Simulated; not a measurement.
Saddle point of C₂H₉BO₂S, singlet (C₂H₇BO₂S ([CH3][O][B]([SH])[O][CH3]) + H₂ → C₂H₇BO₂ ([CH3][O][BH][O][CH3]) + H₂S; bonds formed: B1–H8, S2–H7; bonds broken: B1–S2, H7–H8), PBE0-D4/def2-TZVP structure:

B1  (0.259, -0.322, -0.217)
S2  (1.866, -1.592, 0.353)
O3  (-0.057, -0.767, -1.479)
C4  (-0.944, 0.022, -2.241)
O5  (-0.703, -0.123, 0.748)
C6  (-0.410, 0.524, 1.953)
H7  (1.699, -0.021, -0.002)
H8  (1.046, 0.791, -0.271)
H9  (1.806, -1.288, 1.660)
H10  (-1.109, -0.487, -3.191)
H11  (-0.521, 1.014, -2.442)
H12  (-1.904, 0.145, -1.731)
H13  (0.063, -0.160, 2.668)
H14  (0.255, 1.385, 1.801)
H15  (-1.345, 0.879, 2.391)
(Å)

Energies are electronic, without zero-point energy. Barriers and step energies count from the start structure reached by relaxing down the imaginary mode; all methods use the PBE0-D4 structures, on which another method's saddle can fall below an end. Computed with an electronic-structure code (basis: def2-TZVPP, with def2-QZVPP for the basis limit); correlated methods freeze the cores. B3LYP uses VWN-RPA correlation. Extrapolation: Hartree–Fock as exp(−7.88 √X), correlation as X^−2.97.

| method | barrier (kJ/mol) | step energy (kJ/mol) |
| --- | --- | --- |
| SPW92 | 131.4 | 32.3 |
| PBE-D4 | 165.3 | 33.0 |
| BLYP-D4 | 189.3 | 28.9 |
| r2SCAN-D4 | 178.8 | 34.6 |
| B97M-V | 188.9 | 31.2 |
| PBE0-D4 | ? | 30.1 |
| B3LYP-D4 | 198.5 | 25.7 |
| r2SCAN0-D4 | 188.3 | 31.5 |
| BHLYP-D4 | ? | 21.7 |
| CAM-B3LYP-D4 | 204.1 | 20.8 |
| wB97X-V | ? | 26.6 |
| wB97M-V | 201.0 | 27.5 |
| B2PLYP | 204.8 | 22.4 |
| PBE-QIDH | 194.5 | 29.3 |
| RPA on PBE | 206.4 | 23.1 |
| HF | 266.3 | 7.1 |
| MP2 | 203.2 | 34.0 |
| CCSD | 215.5 | 21.5 |
| CCSD(T) | 206.2 | 26.7 |

Q: Fill in the withheld barriers. (An estimate is asked for; the value comes from the calculation.)

A: Computed: wB97X-V 204.2; BHLYP-D4 216.9; PBE0-D4 179.4 kJ/mol. Each is the energy of the saddle less that of the start structure, by the same method.

For comparison, the barrier by CCSD(T) at an estimated basis limit (MP2 extrapolated from triple and quadruple zeta, plus CCSD(T) − MP2 in triple zeta) is 206.2 kJ/mol.

T1 diagnostic: at most 0.013.

Labels in which every atom is bracketed show which atoms are joined, not bond orders.

For scale, one of the runs: CCSD(T)/def2-TZVPP, 323 basis functions, launched by `dft run in.yaml --threads 2 --pin off --events-out ev --progress --plain --max-ram 20480MiB --backend cuda --devices 0, --max-vram 18GiB`. Time: 16 s of wall clock on 2 CPU threads of an AMD EPYC 7R13 and a share of one NVIDIA H100; the host was shared. Peak host memory: 0.86 GiB.
